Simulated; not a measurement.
Task: The mean radii <r> (bohr) of the occupied orbitals of an atom or ion are listed with their occupations. Calculated with a radial shooting solver on a logarithmic mesh with Libxc functionals: scalar-relativistic Kohn-Sham, PBE, spin-polarised, spherical densities, finite nucleus; Fermi nuclear charge, rms radius of each element as measured or else 0.836 A^(1/3) + 0.57 fm.

orbital  occ.       <r>
1s up       1  0.008966
1s down     1  0.008966
2s up       1   0.03774
2s down     1   0.03774
2p up       3   0.03921
2p down     3   0.03921
3s up       1   0.09922
3s down     1   0.09922
3p up       3    0.1105
3p down     3    0.1105
3d up       5    0.1026
3d down     5    0.1026
4s up       1    0.2115
4s down     1    0.2115
4p up       3    0.2416
4p down     3    0.2416
4d up       5    0.2499
4d down     5    0.2499
4f up       7    0.2361
4f down     7    0.2361
5s up       1    0.4142
5s down     1    0.4142
5p up       3    0.4853
5p down     3    0.4853
5d up       5    0.5439
5d down     5    0.5439
6s up       1    0.8214
6s down     1    0.8215
5f up       7    0.6250
5f down     7    0.6250
6p up       3     1.024
6p down     3     1.023
6d up       5     1.348
6d down     5     1.334
7s up       1     1.848
7s down     1     1.823
7p up       3     2.580
6f up       2     8.883

Name the element and its charge. Open shells, if any, are filled with parallel spins first.

Result: Z = 117, tennessine, charge 0: Ts in [Rn] 5f14 6d10 7s2 7p3 6f2. The 1s radius gives Z: for a bare nucleus <r> = (2 gamma + 1)/(2Z) with gamma = sqrt(1 - (Z/c)^2), 0.008723 bohr for Z = 117, and screening makes it slightly larger (0.008966 here). The occupations add up to 117, and the charge is Z minus that.

Timing: the calculation behind this needed 0.36 s of wall time on one thread (processor not recorded).
